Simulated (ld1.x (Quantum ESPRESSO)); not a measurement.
# cobalt TM: all-electron and pseudo phase curves

```
Element                 : Co (Z = 27)
Generator               : ld1.x (Quantum ESPRESSO) 7.5
Type                    : norm-conserving Troullier–Martins (Kleinman–Bylander form)
Functional              : PBE
Relativity              : scalar-relativistic
Frozen core             : [Ar]
Valence charge          : 9
Reference configuration : 3d7 4s0 4p0 (charge +2)
Partial waves           : 4s (bound, empty): rc 1.55 bohr; 4p (bound, empty): rc 1.95 bohr; 3d (bound): rc 1.65 bohr
Local potential         : all-electron potential smoothed inside 1.65 bohr (lloc = -2)
Core correction         : a·sin(br)/r model core, default radius (core density twice the valence density)
```

The phase is arctan(r·u′/u) with u = r·R(r), unwrapped; energies in Ry, scanned from -4 to 5 Ry. A pole is an energy at which the radial function vanishes at the test radius. The pseudo phase is shifted by a multiple of π to meet the all-electron one at the reference energy, and phase errors are pseudo minus all-electron; the curves can meet again beyond the range given. Levels narrower than the energy grid can be missing from the lists of poles.

```csv
channel,radius (bohr),reference energy (Ry),"poles, all-electron","poles, pseudo",unbroken range about the reference energy with phases within 0.05 rad,phase error 1 Ry above the reference energy (rad)
s,2.14,-1.54,1.93,"0.27, 3.90",below -0.6,-0.052
p,2.14,-1.08,3.21,1.79,below -0.2,-0.060
d,2.14,-1.99,-1.74,-1.74,below 0.1,+0.011
```

Phases in the p channel:

```tsv
E (Ry)	all-electron	pseudo
-4.00	1.281	1.266
-3.76	1.266	1.251
-3.52	1.248	1.234
-3.28	1.228	1.215
-3.04	1.204	1.192
-2.80	1.177	1.165
-2.56	1.144	1.133
-2.32	1.103	1.093
-2.08	1.052	1.044
-1.84	0.986	0.979
-1.60	0.898	0.893
-1.36	0.776	0.774
-1.12	0.604	0.604
-0.88	0.359	0.357
-0.64	0.033	0.019
-0.40	-0.329	-0.364
-0.16	-0.647	-0.702
0.08	-0.883	-0.949
0.32	-1.049	-1.122
0.56	-1.166	-1.244
0.80	-1.252	-1.335
1.04	-1.317	-1.407
1.28	-1.368	-1.466
1.52	-1.409	-1.517
1.76	-1.443	-1.564
2.00	-1.471	-1.610
2.24	-1.496	-1.659
2.48	-1.517	-1.714
2.72	-1.537	-1.782
2.96	-1.554	-1.874
3.20	-1.570	-2.017
3.44	-1.586	-2.274
3.68	-1.600	-2.780
3.92	-1.614	-3.494
4.16	-1.627	-3.971
4.40	-1.641	-4.210
4.64	-1.654	-4.341
4.88	-1.668	-4.424
```

Cost: the calculation behind this took 4.2 s of wall time on one thread (processor not recorded).
